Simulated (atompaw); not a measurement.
**palladium (Pd) PAW (atompaw): all-electron and pseudo phase curves**

| Quantity | Value |
| --- | --- |
| Element | palladium (Pd) |
| Generator | atompaw 4.2.0.5 |
| Type | PAW |
| Functional | PBE |
| Relativity | scalar-relativistic |
| Frozen core | [Kr] |
| Valence charge | 10 |
| Reference configuration | 4d10 5s0 5p0 |
| Partial waves | 5s (bound, empty): rc 2.20 bohr; 5s channel at 1.1 Ry: rc 2.20 bohr; 5p (bound, empty): rc 3.00 bohr; 5p channel at 0.45 Ry: rc 3.00 bohr; 4d (bound): rc 3.00 bohr; 4d channel at 3.05 Ry: rc 2.25 bohr |
| Local potential | vpsmatchnc scheme with l = 3 at 0 Ry, radius 2.20 bohr |
| Core correction | smooth core density matched at 2.00 bohr |
| Augmentation charge | gaussian compensation charge, radius 2.95 bohr; PAW radius 3.00 bohr; waves and projectors: custom polynom2 7 10 vanderbiltortho |

The phase is arctan(r·u′/u) with u = r·R(r), unwrapped; energies in Ry, scanned from -2 to 5 Ry. A pole is an energy at which the radial function vanishes at the test radius. The pseudo phase is shifted by a multiple of π to meet the all-electron one at the reference energy, and phase errors are pseudo minus all-electron; the curves can meet again beyond the range given. Levels narrower than the energy grid can be missing from the lists of poles.

For each channel, where are the poles, and over which energies does the pseudopotential scatter like the atom?

```tsv
channel	radius (bohr)	reference energy (Ry)	poles, all-electron	poles, pseudo	unbroken range about the reference energy with phases within 0.05 rad	phase error 1 Ry above the reference energy (rad)
s	3.02	-0.24	1.05	1.05	below 3.5	-0.000
p	3.02	-0.02	2.02	2.01	below 3.9	+0.000
d	3.02	-0.30	-0.15, 3.88	-0.14, 3.89	-0.4 to 0.5	+0.065
```

Note: ghost states, extra bound levels that the all-electron valence spectrum of the same l lacks: s at -161.9 eV, p at -30.4 eV. A true bound ghost makes a file unfit for plane-wave use.

Phases in the s channel:

```
E (Ry)  all-electron  pseudo
 -2.00         1.290   1.290
 -1.52         1.225   1.225
 -1.04         1.088   1.088
 -0.56         0.634   0.634
 -0.08        -0.835  -0.835
  0.40        -1.375  -1.375
  0.88        -1.535  -1.535
  1.36        -1.622  -1.622
  1.84        -1.691  -1.692
  2.32        -1.768  -1.769
  2.80        -1.885  -1.887
  3.28        -2.147  -2.164
  3.76        -3.075  -3.184
  4.24        -4.128  -4.190
  4.72        -4.424  -4.459
```

Time and hardware: the atompaw run behind this took 39 s of wall time on one thread (processor not recorded).
